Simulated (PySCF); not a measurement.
Isomers of C4H12O2SSi2, one GFN2-xTB conformer each. Single-point energies are computed at PBE0/pcSseg-1 (PySCF, gas phase, no added dispersion term), electronic only.

```
                         SMILES  GFN2-xTB relative energy (kJ/mol)
      CO[Si@@H](O)/C=C\[SiH2]SC                               54.5
      C=C(OC)[Si@@H](O[SiH3])SC                                0.0
    CS(=O)(=O)C1C[SiH2][SiH2]C1                              313.6
C[S@@](=O)C([SiH3])([SiH3])CC=O                              360.8
       CC(C)OC(=O)[SiH2]S[SiH3]                               64.4
   C[C@H](C[SiH2]S[SiH3])C(=O)O                               51.6
C=C([Si@@H](O)C[SiH3])[S@](C)=O                              277.4
```

Conformers: `[CH3:1][O:2][Si@@H:3]([OH:4])/[CH:5]=[CH:6]\[SiH2:7][S:8][CH3:9]` with C1–O2–Si3–O4 180°, O2–Si3–O4–H -31°, O2–Si3–C5–C6 -128°, C5–C6–Si7–S8 -170°, C6–Si7–S8–C9 178°; `[CH2:1]=[C:2]([O:3][CH3:4])[Si@@H:5]([O:6][SiH3:7])[S:8][CH3:9]` with C1–C2–O3–C4 -1°, C1–C2–Si5–O6 -55°, C2–Si5–O6–Si7 51°, C2–Si5–S8–C9 -165°; `[CH3:1][S:2](=[O:3])(=[O:4])[CH:5]1[CH2:6][SiH2:7][SiH2:8][CH2:9]1` with C1–S2–C5–C6 57°, S2–C5–C6–Si7 65°, C5–C6–Si7–Si8 27°, C6–Si7–Si8–C9 -2°, Si7–Si8–C9–C5 -22°; `[CH3:1][S@@:2](=[O:3])[C:4]([SiH3:5])([SiH3:6])[CH2:7][CH:8]=[O:9]` with C1–S2–C4–Si5 -55°, S2–C4–C7–C8 -69°, C4–C7–C8–O9 -17°; `[CH3:1][CH:2]([CH3:3])[O:4][C:5](=[O:6])[SiH2:7][S:8][SiH3:9]` with C1–C2–O4–C5 -157°, C2–O4–C5–O6 1°, O4–C5–Si7–S8 175°, C5–Si7–S8–Si9 7°; `[CH3:1][C@H:2]([CH2:3][SiH2:4][S:5][SiH3:6])[C:7](=[O:8])[OH:9]` with C1–C2–C3–Si4 -176°, C2–C3–Si4–S5 -36°, C3–Si4–S5–Si6 -177°, C1–C2–C7–O8 144°, C2–C7–O9–H -177°; `[CH2:1]=[C:2]([Si@@H:3]([OH:4])[CH2:5][SiH3:6])[S@:7]([CH3:8])=[O:9]` with C1–C2–Si3–O4 -163°, C2–Si3–O4–H -1°, C2–Si3–C5–Si6 180°, C1–C2–S7–C8 -103°.

Question: What does PBE0/pcSseg-1 give for the same structures?

Answer: 
```
                         SMILES  PBE0/pcSseg-1 E (Eh)  PBE0/pcSseg-1 (kJ/mol)  GFN2-xTB (kJ/mol)  point group
   C[C@H](C[SiH2]S[SiH3])C(=O)O           -1286.53826                     0.0               51.6           C1
      CO[Si@@H](O)/C=C\[SiH2]SC           -1286.53514                     8.2               54.5           C1
      C=C(OC)[Si@@H](O[SiH3])SC           -1286.52492                    35.0                0.0           C1
       CC(C)OC(=O)[SiH2]S[SiH3]           -1286.51994                    48.1               64.4           C1
C=C([Si@@H](O)C[SiH3])[S@](C)=O           -1286.44824                   236.3              277.4           C1
    CS(=O)(=O)C1C[SiH2][SiH2]C1           -1286.40431                   351.7              313.6           C1
C[S@@](=O)C([SiH3])([SiH3])CC=O           -1286.38019                   415.0              360.8           C1
```

GFN2-xTB puts C=C(OC)[Si@@H](O[SiH3])SC lowest instead; measured from each level's own lowest isomer, the values differ by up to 54.2 kJ/mol (C[S@@](=O)C([SiH3])([SiH3])CC=O: 360.8 against 415.0). As drawn, the lowest has an O–H bond and a C(=O)–O unit, which the highest lacks; the highest has an S=O bond, which the lowest lacks. Neighbours about 10 kJ/mol apart or less (C[C@H](C[SiH2]S[SiH3])C(=O)O and CO[Si@@H](O)/C=C\[SiH2]SC) can change places with a better method, another conformer or zero-point energy.

Question: Which frontier levels, dipoles and rotational constants go with these structures?

Answer: 
| SMILES | HOMO (eV, PBE0/pcSseg-1) | LUMO (eV) | dipole (D) | A, B, C (MHz) |
| --- | --- | --- | --- | --- |
| C[C@H](C[SiH2]S[SiH3])C(=O)O | -6.91 | -0.09 | 2.02 | 1859, 535.7, 486.9 |
| CO[Si@@H](O)/C=C\[SiH2]SC | -6.27 | -0.99 | 3.79 | 3277, 371.1, 344.4 |
| C=C(OC)[Si@@H](O[SiH3])SC | -6.79 | -0.25 | 1.62 | 1207, 655.0, 486.6 |
| CC(C)OC(=O)[SiH2]S[SiH3] | -7.19 | -0.81 | 4.22 | 1952, 499.5, 427.3 |
| C=C([Si@@H](O)C[SiH3])[S@](C)=O | -7.12 | -1.19 | 4.63 | 2082, 508.9, 458.8 |
| CS(=O)(=O)C1C[SiH2][SiH2]C1 | -7.71 | 0.14 | 4.12 | 1635, 921.0, 795.8 |
| C[S@@](=O)C([SiH3])([SiH3])CC=O | -6.70 | -1.44 | 1.44 | 1218, 908.4, 823.4 |

Timing: 7 timed runs behind this (PBE0/pcSseg-1 NMR shielding; inputs of 21 atoms) needed 40 s to 1.8 min of wall time each (median 88 s), on one thread of Arm Neoverse N1 or Arm Neoverse V2. The hosts were shared with other jobs, which can slow a run.
